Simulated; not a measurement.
Correlation energies from several functionals, in hartree. Species: Cu+ [Ar] 3d10; Bh [Rn] 5f14 6d5 7s2; Li [He] 2s1; Ga3+ [Ar] 3d10. All-electron calculation, non-relativistic Kohn-Sham, exchange-only B88, spin-polarised, spherical densities, point nucleus. Program: a radial shooting solver on a logarithmic mesh with Libxc functionals. Every spin shell is full or empty, so the densities are truly spherical. Functionals are evaluated on that one density, not self-consistently.

| functional | Cu+ | Bh | Li | Ga3+ |
|---|---|---|---|---|
| PW92 | -2.5121 | -11.538 | -0.15059 | -2.6239 |
| VWN5 | -2.5241 | -11.583 | -0.15126 | -2.6365 |
| Wigner | -1.4916 | -5.7059 | -0.10412 | -1.5077 |
| Chachiyo | -2.4731 | -11.419 | -0.14743 | -2.5856 |
| PBE | -1.3238 | -6.9741 | -0.050770 | -1.3848 |
| LYP | -1.3494 | -5.9032 | -0.053684 | -1.3896 |
| AM05 | -2.3124 | -10.942 | -0.13148 | -2.4214 |
| OP (B88) | -1.3050 | -5.8144 | -0.061847 | -1.3560 |
| TPSS | -1.3270 | -6.9672 | -0.048994 | -1.3877 |
| revTPSS | -1.3480 | -7.0173 | -0.052029 | -1.4068 |
| SCAN | -1.3397 | -7.0471 | -0.045870 | -1.3836 |
| B95 | -1.5834 | -8.7225 | -0.053922 | -1.6698 |

Time and hardware: 4 timed runs behind this needed 0.13 to 0.55 s of wall time each, on one thread (processor not recorded).
